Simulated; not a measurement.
**CF3NOTi: where a starting geometry ends**

The starting geometry of this gas-phase triplet was optimised with GFN2-xTB.

```xyz
7

C     0.2086    1.3061    0.4071
F    -0.8161   -1.3184    1.0990
F     1.5285   -1.4405   -0.2894
F    -1.2499   -0.7001   -1.5118
N     0.6528    1.1428   -0.7631
O     0.0141    2.0184    1.3369
Ti   -0.0164   -0.6799   -0.3071
```

Question: Predict what it relaxes into with PBE0-D4/def2-SVP.

Answer: A bond breaks, giving a structure given below by its coordinates. Contacts that open: C1–Ti7 (2.12 → 3.20 Å).

The energy falls by 0.95 eV over 25 steps:

```csv
step,E − E(last) (eV)
1,0.949
4,0.695
6,0.689
9,0.628
12,0.462
14,0.355
17,0.236
20,0.035
22,0.005
25,0.000
```

Final geometry (Å):

```yaml
atoms:
  - { symbol: C, position_ang: [0.1376, 1.8964, 0.4727] }
  - { symbol: F, position_ang: [-0.9677, -2.2209, 0.8256] }
  - { symbol: F, position_ang: [1.5176, -1.9025, -0.9854] }
  - { symbol: F, position_ang: [-0.8009, 0.0587, -1.1802] }
  - { symbol: N, position_ang: [0.3840, 0.7008, 0.5617] }
  - { symbol: O, position_ang: [-0.0587, 3.0406, 0.4401] }
  - { symbol: Ti, position_ang: [0.1097, -1.2447, -0.1629] }
```

No frequencies were run, so the end isn't proven a minimum. Open shells are spin-unrestricted. The triplet needn't be the ground state. Run with an electronic-structure code, 4.5 min on 2 threads of Arm Neoverse V2 (shared host).
